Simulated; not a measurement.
Consider the ligand exchange at a B–N bond: `BNCS` + `CNBN` → `BNBNC` + `NCS`.

Calculated with an electronic-structure code (gas phase, PBE0-D4/def2-TZVP geometries, no zero-point term in ΔE). CCSD(T)/CBS is the MP2 limit (def2-TZVPP, def2-QZVPP) plus CCSD(T) − MP2 in def2-TZVPP, frozen cores. Functionals use def2-TZVPP. Each species was taken in one conformer, which may not be the lowest.

(1) Is it downhill or uphill in electronic energy at CCSD(T)/CBS, and by how much? (Best estimate.)

(2) What do these levels give: LDA (SPW92), r2SCAN-D4, PBE, MP2/def2-TZVPP, HF/def2-QZVPP, HF/CBS(def2)? (Best estimate.)

Largest T1 diagnostic among the species: 0.013.

## Answers

(1) The program gave: Uphill: ΔE = +0.38 eV.

(2) The calculation gave: LDA (SPW92) 0.48, r2SCAN-D4 0.43, PBE 0.45, MP2/def2-TZVPP 0.41, HF/def2-QZVPP 0.39, HF/CBS(def2) 0.39 eV.

From BLYP to BHLYP (50 % exact exchange), in def2-TZVPP and without D4, ΔE moves by −0.03 eV. At CCSD(T), def2-SVP lies +0.04 eV from the extrapolated value and def2-TZVPP +0.01 eV.

Wall times of runs on species here: PBE0-D4/def2-TZVP vibrational analysis (4 runs), 53 s to 2.9 min each. They ran on 2 to 4 threads of various Arm Neoverse and Intel Xeon processors. Shared hosts; development build.
